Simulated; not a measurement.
Values are calculated unless marked as measured or tabulated.
Valence configurations of neutral radium (all share [Rn]). Level of theory: Dirac Kohn-Sham, PBE, spin-unpolarised, spherical densities, point nucleus; open shells are shared between the two j in proportion to 2j + 1 (a radial shooting solver on a logarithmic mesh with Libxc functionals). Energies are relative to 7s2; eigenvalues in eV.

valence      E (eV)  e(5f5/2)  e(5f7/2)  e(6d3/2)  e(6d5/2)  e(7p1/2)
7s2           0.000         -         -         -         -         -
7s1.5 7p0.5   1.135         -         -         -         -    -1.618
5f0.5 7s1.5   1.976    -0.280    -0.279         -         -         -
6d1 7s1       1.983         -         -    -1.260    -1.047         -
7s1 7p1       2.302         -         -         -         -    -1.909
6d1 7p1       4.150         -         -    -2.059    -1.808    -1.799
5f1 7s1       4.440    -0.390    -0.375         -         -         -
5f1 7p1       7.168    -0.294    -0.249         -         -    -3.079
5f2           9.602    -0.510    -0.461         -         -         -

NIST lists [Rn] 7s2 as the ground configuration; this level of theory agrees among the configurations tried. The energies are those of spherical spin-averaged densities, not of single terms.

Cost: 9 timed runs behind this took 0.19 to 0.44 s of wall time each (median 0.22 s), on one thread of Arm Neoverse V2. The hosts were shared, so the times are rough.
